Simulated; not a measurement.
Reaction (formal exchange of groups at the Si–N bond): `O=C=N[SiH3]` + `C=CF` → `C=C(F)[SiH3]` + `N=C=O`

Program: an electronic-structure code. Geometries: PBE0-D4/def2-TZVP. ΔE: electronic, gas phase. CCSD(T)/CBS adds triple-zeta CCSD(T) − MP2 to the extrapolated MP2 energy (def2 sets, frozen cores). This one scheme is used for every species. DFT in def2-TZVPP. B3LYP here is the variant with VWN-RPA as its local correlation; programs differ in this. Each species was taken in one conformer, which may not be the lowest.

```json
{"species": "`O=C=N[SiH3]`", "B3LYP-D4 energy (Eh)": "-459.52613"}
{"species": "`C=CF`", "B3LYP-D4 energy (Eh)": "-177.91043"}
{"species": "`C=C(F)[SiH3]`", "B3LYP-D4 energy (Eh)": "-468.63954"}
{"species": "`N=C=O`", "B3LYP-D4 energy (Eh)": "-168.76165"}
```

(1) Work out ΔE.

Largest T1 diagnostic among the species: 0.018.

Answers

(1) ΔE = (-468.63954) + (-168.76165) − (-459.52613) − (-177.91043) = 0.03537 Eh = +92.9 kJ/mol. CCSD(T)/CBS gives +91.9 kJ/mol.

In def2-TZVPP, CCSD(T) changes the Hartree–Fock value by −23.8 kJ/mol (the triples alone add −4.3 kJ/mol) and MP2 changes it by −18.8 kJ/mol. Leaving LDA and LC-ωPBE aside and taking each functional with its dispersion term where it has one, the values, not all of them listed here, spread over 24.4 kJ/mol, from revPBE-D4 to BHLYP-D4.

Wall-clock times of runs on species here (4 to 9 atoms): revPBE-D4/def2-TZVPP single point (4 runs), 0.9 to 1.7 s each; BHLYP-D4/def2-TZVPP single point (4 runs), 1.1 to 2.4 s each; LC-wPBE/def2-TZVPP single point, 2.1 s; PBE0-D4/def2-TZVP vibrational analysis (4 runs), 16 to 94 s each. They ran on 2 threads of Arm Neoverse V2 (where recorded). Some hosts were shared, so the times are rough. The program was a development build.
